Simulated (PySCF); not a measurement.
H4Al2Cl4N2, singlet, geometry from GFN2-xTB (such geometries of metal compounds can be far from the true shape); MP2/3-21G (PySCF).

Input for PySCF:
```python
from pyscf import gto, scf, mp

mol = gto.Mole()
mol.atom = '''
    Al    1.403608   -0.050997   -0.003511
    Al   -1.403457    0.051113    0.020575
    N     0.050925    1.390021    0.042111
    H     0.067377    2.029498   -0.751440
    H     0.079508    1.979804    0.872981
    Cl    2.369817   -0.073365    1.780200
    Cl    2.225934   -0.094072   -1.856412
    N    -0.050006   -1.389312    0.061930
    H    -0.080389   -2.039535   -0.722424
    H    -0.063846   -1.967721    0.901130
    Cl   -2.338028    0.097887    1.820595
    Cl   -2.258372    0.069049   -1.817935
'''
mol.basis = '3-21g'
mol.charge = 0
mol.spin = 0
mol.verbose = 4
mol.build()

mf = scf.RHF(mol)
mf.kernel()

pt = mp.MP2(mf, frozen=32)
pt.kernel()
print('E(MP2) = %.10f' % pt.e_tot)
```

What the program printed (banner, timings and long lists left out):

```
PySCF version 2.14.0

[INPUT] verbose = 4
[INPUT] num. atoms = 12
[INPUT] num. electrons = 112
[INPUT] charge = 0
[INPUT] spin (= nelec alpha-beta = 2S) = 0
[INPUT] symmetry False subgroup None
[INPUT] Mole.unit = angstrom
[INPUT] Symbol           X                Y                Z      unit          X                Y                Z       unit  Magmom
[INPUT]  1 Al     1.403608000000  -0.050997000000  -0.003511000000 AA    2.652434706249  -0.096370363174  -0.006634828423 Bohr   0.0
[INPUT]  2 Al    -1.403457000000   0.051113000000   0.020575000000 AA   -2.652149357604   0.096589571405   0.038881115013 Bohr   0.0
[INPUT]  3 N      0.050925000000   1.390021000000   0.042111000000 AA    0.096234302893   2.626758997394   0.079578256832 Bohr   0.0
[INPUT]  4 H      0.067377000000   2.029498000000  -0.751440000000 AA    0.127324077095   3.835195390353  -1.420015799043 Bohr   0.0
[INPUT]  5 H      0.079508000000   1.979804000000   0.872981000000 AA    0.150248344712   3.741287340318   1.649695001949 Bohr   0.0
[INPUT]  6 Cl     2.369817000000  -0.073365000000   1.780200000000 AA    4.478305095338  -0.138639757129   3.364090446951 Bohr   0.0
[INPUT]  7 Cl     2.225934000000  -0.094072000000  -1.856412000000 AA    4.206405631358  -0.177770315990  -3.508110254356 Bohr   0.0
[INPUT]  8 N     -0.050006000000  -1.389312000000   0.061930000000 AA   -0.094497644585  -2.625419181572   0.117030738894 Bohr   0.0
[INPUT]  9 H     -0.080389000000  -2.039535000000  -0.722424000000 AA   -0.151913193428  -3.854162571465  -1.365183505813 Bohr   0.0
[INPUT] 10 H     -0.063846000000  -1.967721000000   0.901130000000 AA   -0.120651454149  -3.718453779555   1.702888902629 Bohr   0.0
[INPUT] 11 Cl    -2.338028000000   0.097887000000   1.820595000000 AA   -4.418232591565   0.184979621155   3.440425933753 Bohr   0.0
[INPUT] 12 Cl    -2.258372000000   0.069049000000  -1.817935000000 AA   -4.267704567386   0.130483699175  -3.435399262261 Bohr   0.0

nuclear repulsion = 922.031855030093
number of shells = 60
number of NR pGTOs = 204
number of NR cGTOs = 104
basis = 3-21g
ecp = {}

******** <class 'pyscf.scf.hf.RHF'> ********
method = RHF
initial guess = minao
damping factor = 0
level_shift factor = 0
DIIS = <class 'pyscf.scf.diis.CDIIS'>
diis_start_cycle = 1
diis_space = 8
diis_damp = 0
SCF conv_tol = 1e-09
SCF conv_tol_grad = None
SCF max_cycles = 50
direct_scf = True
direct_scf_tol = 1e-13
Set gradient conv threshold to 3.16228e-05
Initial guess from minao.
init E= -2420.98619011147
  HOMO = -0.365014744266167  LUMO = 0.0256946176527624  gap/eV = 10.63174
cycle= 1 E= -2421.4181682001  delta_E= -0.432  |g|= 0.453  |ddm|= 3.19
  HOMO = -0.452897526897687  LUMO = 0.087354802069799  gap/eV = 14.70101
cycle= 2 E= -2421.49357935322  delta_E= -0.0754  |g|= 0.141  |ddm|= 1.01
  HOMO = -0.469868125141624  LUMO = 0.10200365065181  gap/eV = 15.56142
cycle= 3 E= -2421.49939126654  delta_E= -0.00581  |g|= 0.0358  |ddm|= 0.22
  HOMO = -0.469133122927901  LUMO = 0.103912594035323  gap/eV = 15.59337
cycle= 4 E= -2421.49985321361  delta_E= -0.000462  |g|= 0.00942  |ddm|= 0.0741
  HOMO = -0.468471524862795  LUMO = 0.104205327978723  gap/eV = 15.58333
cycle= 5 E= -2421.49987767504  delta_E= -2.45e-05  |g|= 0.00183  |ddm|= 0.0126
  HOMO = -0.468845076560487  LUMO = 0.104014706608791  gap/eV = 15.58831
cycle= 6 E= -2421.49987932027  delta_E= -1.65e-06  |g|= 0.000349  |ddm|= 0.00633
  HOMO = -0.468831124937392  LUMO = 0.104062534742976  gap/eV = 15.58923
cycle= 7 E= -2421.49987939999  delta_E= -7.97e-08  |g|= 7.45e-05  |ddm|= 0.00118
  HOMO = -0.468843364007405  LUMO = 0.104058979197765  gap/eV = 15.58947
cycle= 8 E= -2421.49987940389  delta_E= -3.91e-09  |g|= 1.1e-05  |ddm|= 0.000275
  HOMO = -0.468842669582986  LUMO = 0.104059776695675  gap/eV = 15.58947
cycle= 9 E= -2421.49987940397  delta_E= -7.96e-11  |g|= 1.82e-06  |ddm|= 3.21e-05
  HOMO = -0.468842787403982  LUMO = 0.104059755788349  gap/eV = 15.58947
Extra cycle  E= -2421.49987940397  delta_E= -1.36e-12  |g|= 6.81e-07  |ddm|= 4.39e-06
converged SCF energy = -2421.49987940397

******** <class 'pyscf.mp.mp2.RMP2'> ********
nocc = 24, nmo = 72
frozen orbitals 32
E(RMP2) = -2421.94773180782  E_corr = -0.447852403842733
E(SCS-RMP2) = -2421.94438952204  E_corr = -0.44451011806113
E_corr(same-spin) = -0.107207038327096
E_corr(oppo-spin) = -0.340645365515637
E(MP2) = -2421.9477318078
```
